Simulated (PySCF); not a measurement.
Isomers of C2H9N3Si2. The calculation used TDDFT CAM-B3LYP/def2-SVPD, vertical, gas phase, core orbitals frozen in the response in PySCF. Geometries: GFN2-xTB; one conformer of each isolated species. Triplets are in the Tamm–Dancoff approximation. 'Strongest' means the level of largest summed f among the lowest 8 singlets; it needn't be the same kind of state in each.

**Question.** Rank by computed energy of the strongest computed level, lowest first.
A. `N#C[SiH2]C[SiH](N)N`
B. `CN[Si@H](N)[SiH2]C#N`
C. `CN[Si@@H](C#N)[SiH2]N`
D. `N#CC[Si@H](N)N[SiH3]`

**Answer.** A (6.79 eV), B (6.98 eV), C (7.19 eV), D (7.81 eV).

| SMILES | strongest (eV) | T1 (eV) | f (strongest) | S1 (eV) | first f ≥ 0.01 (nm) | S1 mainly |
| --- | --- | --- | --- | --- | --- | --- |
| N#C[SiH2]C[SiH](N)N | 6.79 | 5.99 | 0.04 | 6.72 | 185 | H-1→L (38%) |
| CN[Si@H](N)[SiH2]C#N | 6.98 | 5.02 | 0.16 | 5.49 | 226 | H→L (84%) |
| CN[Si@@H](C#N)[SiH2]N | 7.19 | 5.23 | 0.07 | 5.56 | 212 | H→L (71%) |
| N#CC[Si@H](N)N[SiH3] | 7.81 | 6.08 | 0.07 | 6.39 | 180 | H→L (76%) |

H and L stand for HOMO and LUMO.

Run times: 4 timed runs behind this (TDDFT CAM-B3LYP/def2-SVPD; inputs of 16 atoms) took 53 s to 1.9 min of wall time each, on one thread of Arm Neoverse N1 or Intel Xeon Platinum 8488C. The hosts were shared with other jobs.
